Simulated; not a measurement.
The gradient vanishes at this geometry of Si(OH)4.

```xyz
9

Si    -0.0565     0.0000     0.0438
O      0.0012     0.0000     1.6688
H     -0.8197     0.0000     2.1607
O      1.4730     0.0000    -0.5305
H      2.1821     0.0000     0.1128
O     -0.8401     1.3414    -0.4570
H     -0.5499     1.7528    -1.2707
O     -0.8401    -1.3414    -0.4570
H     -0.5499    -1.7528    -1.2707
```
Charge 0, spin multiplicity 1.

Minimum or saddle, according to PBE0/def2-TZVP, restricted?

Saddle of order 2, 286i, 174i cm⁻¹. Modes (cm⁻¹): 286i, 174i, 55, 75, 255, 302, 351, 369, 389, 769, 778, 802, 806, 826, 969, 981, 1011, 3939, 3944, 3945, 3948. The lowest imaginary mode moves mainly H7, H9. Stepping along it and relaxing lowers the energy by 3.09 kcal/mol: the bonds are kept, in a shape that is tetrahedral (that point against this one: another conformation, H–O–Si–O torsions 36/81/82° against 0/27/60/95°), and the point group is then S4 (minimum).
